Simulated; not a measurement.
Reactions of `[CH3][GeH2][Se]C`.

Program: an electronic-structure code. Geometries: PBE0-D4/def2-TZVP. ΔE: electronic, gas phase. CBS: MP2 limit from def2 TZ/QZ plus the TZ coupled-cluster correction, frozen cores. This one scheme is used for every species. For Ga, Ge, Se outer-core shells are correlated without core-valence functions, which leaves a few kJ/mol of doubt a bond. Scalar relativity is left out up to krypton. One conformer a species, not always the lowest.

Problem. Order these by ΔE at CCSD(T)/CBS, lowest first. (An estimate is asked.)
A. `[CH3][GeH2][Se]C` + `Cl[B](Cl)[GeH3]` → `C[Se]B(Cl)Cl` + `[CH3][GeH2][GeH3]`
B. `[CH3][GeH2][Se]C` + `[GeH3][SeH]` → `C[Se][GeH3]` + `C[Se][GeH3]`
C. `[CH3][GeH2][Se]C` + `[BH2][GaH][SiH2]C` → `[BH2][GaH][GeH2][CH3]` + `C[SiH2][Se]C`
D. `[CH3][GeH2][Se]C` + `[CH3][GaH2]` → `[CH3][GaH][Se]C` + `[CH3][GeH3]`
E. `[CH3][GeH2][Se]C` + `OC=S` → `[CH3][GeH2][O]C=S` + `C[SeH]`
F. `[CH3][GeH2][Se]C` + `O[SiH3]` → `C[Se][SiH2]O` + `[CH3][GeH3]`
G. `[CH3][GeH2][Se]C` + `[CH3][Ge]([F])([F])[Cl]` → `C[Se][Ge]([CH3])([F])[Cl]` + `[CH3][GeH2][F]`

Solution. D (-59.6 kJ/mol), A (-48.9 kJ/mol), C (-26.4 kJ/mol), F (-5.9 kJ/mol), G (+4.4 kJ/mol), E (+22.9 kJ/mol), B (+41.4 kJ/mol).

Largest T1 diagnostic: 0.018, for `OC=S`.

Wall times of runs on species here: PBE0-D4/def2-TZVP vibrational analysis (17 runs), 22 s to 7.1 min each. They ran on 2 to 4 threads of various AMD EPYC, Arm Neoverse and Intel Xeon processors (where recorded), plus one NVIDIA H100 GPU for one of the runs. Some shared hosts and GPUs; development build.
